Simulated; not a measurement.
Pr IV, 56 electrons, occupied as [Xe] 4f2. Method: scalar-relativistic Kohn-Sham, B86b exchange with PBE correlation, spin-polarised, spherical densities, point nucleus; open shells are filled with parallel spins first (spin-orbit coupling, left out, can overturn this in heavy ions); computed with a radial shooting solver on a logarithmic mesh with Libxc functionals.

X-ray form factor f0, the Fourier transform of the density (f0(0) = 56):

| sin(theta)/lambda (1/angstrom) | f0 (electrons) |
|---|---|
| 0.05 | 55.315 |
| 0.1 | 53.401 |
| 0.15 | 50.619 |
| 0.2 | 47.410 |
| 0.25 | 44.153 |
| 0.3 | 41.097 |
| 0.4 | 35.909 |
| 0.5 | 31.788 |
| 0.6 | 28.353 |
| 0.8 | 22.916 |
| 1 | 19.197 |
| 1.25 | 16.221 |
| 1.5 | 14.009 |
| 2 | 10.145 |

The run behind this took 0.27 s (wall time) on one thread (processor not recorded).
